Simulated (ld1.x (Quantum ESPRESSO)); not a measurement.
## Logarithmic derivatives: Cm, ultrasoft

curium (Cm), ultrasoft, made with ld1.x (Quantum ESPRESSO) 7.5 (PBE, scalar-relativistic). Core [Xe] 4f14 5d10 5f7, reference 6s2 6p6 6d1 7s2 7p0. Waves: 6s (bound): rcut 1.70, rcutus 1.85 bohr; 7s (bound): rcut 1.70, rcutus 1.85 bohr; 6p (bound): rcut 2.20, rcutus 2.75 bohr; 7p (bound, empty): rcut 2.20, rcutus 2.75 bohr; 6d (bound): rcut 2.45, rcutus 2.95 bohr; 6d channel at 0.15 Ry: rcut 2.45, rcutus 2.95 bohr. Local part: all-electron potential smoothed inside 2.40 bohr (lloc = -1). Core correction: none. Augmentation charge: built from norm-conserving waves at rcut, not smoothed further.

The phase is arctan(r·u′/u) with u = r·R(r), unwrapped; energies in Ry, scanned from -6 to 5 Ry. A pole is an energy at which the radial function vanishes at the test radius. The pseudo phase is shifted by a multiple of π to meet the all-electron one at the reference energy, and phase errors are pseudo minus all-electron; the curves can meet again beyond the range given. Levels narrower than the energy grid can be missing from the lists of poles.

For each channel, where are the poles, and over which energies does the pseudopotential scatter like the atom?

```
channel  radius (bohr)  reference energy (Ry)  poles, all-electron       poles, pseudo  unbroken range about the reference energy with phases within 0.05 rad  phase error 1 Ry above the reference energy (rad)
      s           3.21                  -0.33          -4.10, 1.52  -4.21, -3.70, 2.54                                       not even at the reference energy                                             +0.219
      p           3.21                  -0.08          -1.80, 3.12         -1.89, 0.29                                       not even at the reference energy                                             -1.613
      d           3.21                  -0.15                 0.55          0.47, 4.34                                       not even at the reference energy                                             -0.021
```

A Bessel basis up to 400 Ry misses an occupied level by 0.74 Ry, so cutoffs and ghosts were not judged. Its overlap operator is not positive definite in a basis up to 400 Ry (lowest eigenvalue p -0.09), so the file is unfit for use: the generalised eigenproblem breaks down once the basis is large enough, and its test numbers describe a broken file. The potential misses its own reference levels by up to 1.4 eV, so it is not fit for use.

Phases in the d channel:

```json
{"E (Ry)": "-6.00", "all-electron": "1.442", "pseudo": "1.441"}
{"E (Ry)": "-5.48", "all-electron": "1.435", "pseudo": "1.434"}
{"E (Ry)": "-4.96", "all-electron": "1.428", "pseudo": "1.427"}
{"E (Ry)": "-4.44", "all-electron": "1.419", "pseudo": "1.418"}
{"E (Ry)": "-3.92", "all-electron": "1.409", "pseudo": "1.407"}
{"E (Ry)": "-3.40", "all-electron": "1.396", "pseudo": "1.394"}
{"E (Ry)": "-2.88", "all-electron": "1.379", "pseudo": "1.377"}
{"E (Ry)": "-2.36", "all-electron": "1.355", "pseudo": "1.352"}
{"E (Ry)": "-1.84", "all-electron": "1.320", "pseudo": "1.315"}
{"E (Ry)": "-1.32", "all-electron": "1.257", "pseudo": "1.247"}
{"E (Ry)": "-0.80", "all-electron": "1.100", "pseudo": "1.062"}
{"E (Ry)": "-0.28", "all-electron": "0.045", "pseudo": "-0.351"}
{"E (Ry)": "0.24", "all-electron": "-1.417", "pseudo": "-1.470"}
{"E (Ry)": "0.76", "all-electron": "-1.631", "pseudo": "-1.654"}
{"E (Ry)": "1.28", "all-electron": "-1.749", "pseudo": "-1.772"}
{"E (Ry)": "1.80", "all-electron": "-1.897", "pseudo": "-1.949"}
{"E (Ry)": "2.32", "all-electron": "-2.279", "pseudo": "-2.597"}
{"E (Ry)": "2.84", "all-electron": "-3.675", "pseudo": "-4.156"}
{"E (Ry)": "3.36", "all-electron": "-4.356", "pseudo": "-4.520"}
{"E (Ry)": "3.88", "all-electron": "-4.536", "pseudo": "-4.645"}
{"E (Ry)": "4.40", "all-electron": "-4.619", "pseudo": "-4.721"}
{"E (Ry)": "4.92", "all-electron": "-4.669", "pseudo": "-4.790"}
```

The run behind this took 1.7 s of wall time on one thread (processor not recorded).
